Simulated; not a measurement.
Kinetic energies: the exact non-interacting value of the Kohn-Sham orbitals and orbital-free approximations, in hartree. Species: Pd [Kr] 4d10; Og [Rn] 5f14 6d10 7s2 7p6; Cs [Xe] 6s1; Ir4+ [Xe] 4f14 5d5. Method: non-relativistic Kohn-Sham, LDA (Slater exchange, Perdew-Wang correlation), spin-polarised, spherical densities, point nucleus; computed with a radial shooting solver on a logarithmic mesh with Libxc functionals. Every spin shell is full or empty, so the densities are truly spherical. Functionals are evaluated on that one density, not self-consistently.

functional,Pd,Og,Cs,Ir4+
exact,4932.23,46306.8,7546.74,16792.4
Thomas-Fermi,4664.4,44418,7156.4,16003
von Weizsacker,2104.1,14373,3036.9,6022.9
TF + vW,6768.5,58791,10193,22026
TF + vW/9,4898.2,46015,7493.9,16673
APBEK,4938.2,46323,7553.3,16796
LKT,5907.2,52669,8938.6,19500
DePristo-Kress,4927.8,46206,7536.5,16756
Ernzerhof,4912.6,46094,7513.6,16709

Time and hardware: 4 timed runs behind this took 0.19 to 0.33 s of wall time each, on one thread (processor not recorded).
